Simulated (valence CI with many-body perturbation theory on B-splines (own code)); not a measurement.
Ladder of approximations for Th⁶⁶⁺

Computed by valence CI with perturbative core correlation (CI+MBPT): six valence electrons over a frozen Dirac-Fock core [Ar], a basis of 7 s, 7 p, 8 d, 6 f, 4 g, 1 h functions for each j, with the one-electron correlation potential Σ1, the two-electron term Σ2, the three-electron term Σ3, Breit, model QED; selected CI, second order for the rest, scaled by the run's own slope (own B-spline code, finite nucleus).

The last digits are not significant, and no measured levels were compared; by estimate large intervals hold to a few tenths of a per cent, small ones and those within an open d or f shell to about a per cent. Core correlation moves these levels by up to 13000 cm⁻¹, and in measured spectra 5 to 20 % of such shifts remained as error; rates that hang on mixing are uncertain with them. Among the levels kept, up to 820 cm⁻¹ of a level comes from second order outside the variational space, and about a tenth of that is noise between levels of different J, which matters for small intervals. The list stops below the first excitations out of the core. Only levels of the ground parity were solved; by the run's estimate the other parity begins above the list, which can be wrong where configurations are misplaced.

Each rung adds one term. CI alone is the Dirac-Coulomb CI over the frozen core; QED comes last and gives the full result, which names the levels. Energies are above (3d3/2^4 3d5/2^2) J=4 on the same rung, in eV.

Levels are named by their leading jj configuration (3d3/2^4 stands for four electrons in 3d with j = 3/2), which in mixed levels can hold well under half, so a name can repeat and another be missing. Letters in brackets count levels of one name in rising energy.

| Level | CI alone | + Σ1 | + Σ2 | + Σ3 | + Breit | Full |
| --- | --- | --- | --- | --- | --- | --- |
| (3d3/2^4 3d5/2^2) J=2 | 10.10 | 10.11 | 9.59 | 9.49 | 10.94 | 10.94 |
| (3d3/2^4 3d5/2^2) J=0 | 35.00 | 35.01 | 34.07 | 34.00 | 37.13 | 37.13 |
| (3d3/2^3 3d5/2^3) J=3 [a] | 169.91 | 170.35 | 171.19 | 171.34 | 168.93 | 169.38 |
| (3d3/2^3 3d5/2^3) J=4 [a] | 170.87 | 171.31 | 172.29 | 172.43 | 169.04 | 169.49 |
| (3d3/2^3 3d5/2^3) J=1 [a] | 175.87 | 176.31 | 176.88 | 176.98 | 175.73 | 176.17 |
| (3d3/2^3 3d5/2^3) J=6 | 183.39 | 183.83 | 185.07 | 184.92 | 177.81 | 178.26 |
| (3d3/2^3 3d5/2^3) J=5 | 182.50 | 182.94 | 183.90 | 183.92 | 178.47 | 178.91 |
| (3d3/2^3 3d5/2^3) J=2 [a] | 190.87 | 191.31 | 191.55 | 191.46 | 188.80 | 189.24 |
| (3d3/2^3 3d5/2^3) J=3 [b] | 193.29 | 193.74 | 194.06 | 194.16 | 190.60 | 191.05 |
| (3d3/2^3 3d5/2^3) J=0 | 203.65 | 204.09 | 203.83 | 204.17 | 201.50 | 201.94 |
| (3d3/2^3 3d5/2^3) J=4 [b] | 212.12 | 212.57 | 212.76 | 212.71 | 208.96 | 209.41 |
| (3d3/2^3 3d5/2^3) J=1 [b] | 211.44 | 211.89 | 211.66 | 211.85 | 211.07 | 211.51 |
| (3d3/2^3 3d5/2^3) J=3 [c] | 213.66 | 214.11 | 214.02 | 214.07 | 211.63 | 212.07 |
| (3d3/2^3 3d5/2^3) J=2 [b] | 213.45 | 213.90 | 213.72 | 213.88 | 211.69 | 212.14 |

Task: How does the ionisation energy move along the ladder, and which term matters most?

Result: CI alone 7637.1, + Σ1 7639.4, + Σ2 7652.9, + Σ3 7653.3, + Breit 7648.9, + QED 7648.9 eV. The largest step is Σ2, 13.6 eV. NIST lists 7650 ± 40 eV (theoretical).

The run behind this took 2.8 min of wall time on one thread of Intel Xeon at 2.3 GHz. The host was shared, so the time is rough.
